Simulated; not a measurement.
Reaction (ligand exchange at a Zn–C bond): `[CH3][Zn][CH2]Cl` + H–F → `[F][Zn][CH2]Cl` + CH₄

Program: an electronic-structure code. Geometries: PBE0-D4/def2-TZVP. ΔE: electronic, gas phase. CCSD(T)/CBS is the MP2 limit (def2-TZVPP, def2-QZVPP) plus CCSD(T) − MP2 in def2-TZVPP, frozen cores. This one scheme is used for every species. DFT in def2-TZVPP. Scalar relativity is left out up to krypton. Each species was taken in one conformer, which may not be the lowest.

`[CH3][Zn][CH2]Cl`:

```xyz
9

C     0.841    1.525    0.924
Zn    0.129    0.008   -0.044
C    -0.658   -1.515   -0.988
Cl   -2.366   -1.628   -0.415
H     0.092    1.933    1.608
H     1.715    1.237    1.513
H     1.142    2.320    0.238
H    -0.193   -2.475   -0.765
H    -0.702   -1.403   -2.071
```

H–F:

```xyz
2

F    -0.224   -0.191    0.354
H     0.224    0.191   -0.354
```

`[F][Zn][CH2]Cl`:

Cartesian coordinates in Å:
```
F -1.658 -0.420 -2.436
Zn -0.731 -0.106 -0.988
C 0.306 0.219 0.602
Cl 1.566 -1.047 0.740
H -0.298 0.173 1.507
H 0.815 1.181 0.575
```

CH₄:

Z-matrix (Å, degrees):
```
C
H 1 1.090
H 1 1.090 2 109.5
H 1 1.090 2 109.5 3 -120.0
H 1 1.090 2 109.5 3 120.0
```

```tsv
level	ΔE (eV)
ωB97X-V	-1.09
B2PLYP	-1.09
```

Task: What does CCSD(T)/CBS give? (Estimate.)

Result: The calculation gave: -1.02 eV. The listed levels differ from it by -0.07, -0.07 eV.

Largest T1 diagnostic among the species: 0.015.

In def2-TZVPP, CCSD(T) changes the Hartree–Fock value by +0.28 eV (the triples alone add +0.04 eV) and MP2 by +0.32 eV. The D4 term adds +0.04 eV with B3LYP and +0.02 eV with PBE0; it sums over pairs of atoms, weighted by their polarisabilities, and B3LYP, whose exchange is more repulsive, gets the larger term.

B3LYP here is the variant with VWN-RPA as its local correlation; programs differ in this.

Wall-clock times of runs on species here (2 to 9 atoms): CCSD(T)/def2-TZVPP single point (2 runs), 0.25 to 0.55 s each on 2 threads; PBE0-D4/def2-TZVP vibrational analysis (3 runs), 1.2 to 62 s each on 2 to 4 threads; CCSD(T)/def2-QZVPP single point (2 runs), 0.75 to 4.8 s each on 2 threads; PBE0-D4/def2-TZVP relaxation (4 runs), 0.76 to 33 s each on 2 to 4 threads. They ran on Arm Neoverse N1 or Arm Neoverse V1 (where recorded). Some hosts were shared, so the times are rough. The program was a development build.
